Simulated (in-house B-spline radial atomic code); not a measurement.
**Ionising Fr⁶⁺ with different functionals**

Computed with a B-spline radial code for spherical atoms: four-component Dirac-Coulomb Hamiltonian, Fermi nucleus of rms radius 5.6951 fm, spin-restricted, spherical fractional occupations for the functionals, and exact exchange of hybrids averaged over the configuration. The ionisation energy is the difference of two self-consistent energies, [Xe] 4f14 5d10 6s2 6p1 → [Xe] 4f14 5d10 6s2, without Breit or QED terms; ε is the level of the shell that loses the electron (mean over j). The electron is taken from both j subshells in proportion to 2j + 1, so the result is a j average, not the step between ground levels.

```csv
method,rung,ΔSCF (eV),-ε(6p) (eV)
BHandHLYP,global hybrid,?,?
B97-1,global hybrid,?,?
PBE0,global hybrid,76.00,71.70
LC-wPBE,range-separated hybrid,76.10,74.71
```

Question: What does B97-1 give?

Answer: ΔSCF 75.93 eV, and -ε(6p) = 71.37 eV.

Question: What does BHandHLYP give?

Answer: ΔSCF 76.19 eV, and -ε(6p) = 73.33 eV.

Question: Among the functionals, which spreads more, the ΔSCF values or the orbital energies?

Answer: The orbital energies: ΔSCF values span about 0.27 eV and the orbital energies 3.34 eV; here energy differences depend much less on the functional than eigenvalues do.

Question: How do they compare with the NIST value?

Answer: NIST lists 80 eV ± 2 (tabulated theory, ground level to ground level). Errors run from -4.07 to -3.81 eV. The correlated functionals all miss on the same side by more than they spread, so the cause is common to them (Breit-QED terms, spin polarisation, the choice among j levels, multiplet and fine-structure energies, or a listed next ion that isn't the cheapest removal here) and closeness doesn't rank the functionals.

Time and hardware: 4 timed runs behind this took 4.5 to 17 s of wall time each, on one thread (processor not recorded).
